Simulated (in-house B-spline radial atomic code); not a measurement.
# BSE on G0W0@HF excitations of the radon ion Rn⁶⁺

Method: BSE on G0W0@HF. Computed with a B-spline radial code for spherical atoms: linear response of the closed shell [Xe] 4f14 5d10 6s2 with a statically screened interaction on G0W0 levels; scalar-relativistic (spin-free one-electron X2C), finite nucleus, no spin-orbit coupling, no double excitations, S, P, D and F terms only; shells from n = 4 respond. Only terms of natural parity with L up to 3 were computed.

Spin-orbit coupling is strong here, so these LS terms don't match observed levels.

Command:
```bash
python run_td.py task.json out
```
Settings (radii: box in bohr, nucleus in fm):
```
Z                        86
electrons                80
configuration            [Xe] 4f14 5d10 6s2
hamiltonian              x2c
method                   bse
box_radius               14.35
rms_radius               5.6915
intervals                69
```

Cost of the run: 6.5 s on 1 thread of Arm Neoverse N1, on a shared host.

The lowest states, in the order of their Tamm-Dancoff energies; the method's threshold (minus the highest G0W0 level) is 90.96 eV. Labels give the largest channel, * marks a mixed state, and oscillator strengths are full-response dipole values. Energies in eV:

| state | full response | Tamm-Dancoff | oscillator strength |
| --- | --- | --- | --- |
| 6s → 6p 3P | 16.715 | 16.819 | - |
| 6s → 6p 1P | 20.845 | 21.399 | 1.83 |
| 6s → 5f 3F | ? | ? | - |
| 6s → 5f 1F | 40.62 | 40.65 | - |
| 6s → 6d 3D | 40.72 | 40.73 | - |
| 6s → 6d 1D | 41.94 | 41.97 | - |
| 6s → 7s 3S | 44.68 | 44.69 | - |
| 6s → 7s 1S | ? | ? | - |
| 6s → 7p 3P* | 51.71 | 51.73 | - |
| 6s → 7p 1P | 52.25 | 52.27 | 0.151 |

Q: Where does 6s → 5f 3F lie?

A: At 39.06 eV in full response, 39.11 eV in Tamm-Dancoff.

Q: Where does 6s → 7s 1S lie?

A: At 45.70 eV in full response, 45.74 eV in Tamm-Dancoff.

Q: How large is the singlet-triplet splitting of 6s → 6p (P terms) in Tamm-Dancoff?

A: 4.58 eV, from the unrounded values.

Q: What polarisabilities and dispersion coefficient does the method give?

A: Dipole 4.734 bohr³, quadrupole 7.684 bohr⁵, C6 21.25 hartree·bohr⁶ for two such species.
